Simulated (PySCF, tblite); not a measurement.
Isomers of C5H5ClN (doublet state), one GFN2-xTB conformer each. Single-point energies are computed at B3LYP/pcH-1 (PySCF, gas phase, no added dispersion term), electronic only. GFN2-xTB treats the open shell by occupation alone, and not every SCF solution was tested for stability.

| SMILES | GFN2-xTB relative energy (kcal/mol) |
| --- | --- |
| C=C(C#N)C[CH]Cl | 0.0 |
| [CH2][C@@H](C#N)/C=C/Cl | 9.7 |

Conformers: `[CH2:1]=[C:2]([C:3]#[N:4])[CH2:5][CH:6][Cl:7]` (doublet state) with C1–C2–C5–C6 -99°, C2–C5–C6–Cl7 78°; `[CH2:1][C@@H:2]([C:3]#[N:4])/[CH:5]=[CH:6]/[Cl:7]` (doublet state) with H–C1–C2–C3 88° and -82°, C1–C2–C5–C6 -112°.

Question: What does B3LYP/pcH-1 give for the same structures?

Answer: 
```json
{"SMILES": "C=C(C#N)C[CH]Cl", "B3LYP/pcH-1 E (Eh)": "-708.41656", "B3LYP/pcH-1 (kcal/mol)": "0.0", "GFN2-xTB (kcal/mol)": "0.0", "point group": "C1"}
{"SMILES": "[CH2][C@@H](C#N)/C=C/Cl", "B3LYP/pcH-1 E (Eh)": "-708.40191", "B3LYP/pcH-1 (kcal/mol)": "9.2", "GFN2-xTB (kcal/mol)": "9.7", "point group": "C1"}
```

Both levels put the same isomer lowest. 

Question: What happens when harmonic zero-point energies from GFN2-xTB frequencies are added?

Answer: 
```csv
SMILES,ZPE (kcal/mol),electronic (kcal/mol),with ZPE (kcal/mol)
C=C(C#N)C[CH]Cl,51.7,0.0,0.0
[CH2][C@@H](C#N)/C=C/Cl,50.7,9.2,8.1
```

The zero-point energies span 1.0 kcal/mol. The order is unchanged.

Wall times with 12 atoms in the input: PySCF (2 runs), 46 s to 1.7 min each. They ran on one thread of Arm Neoverse V2 or Intel Xeon Platinum 8259CL. The hosts were shared, so the times are rough.
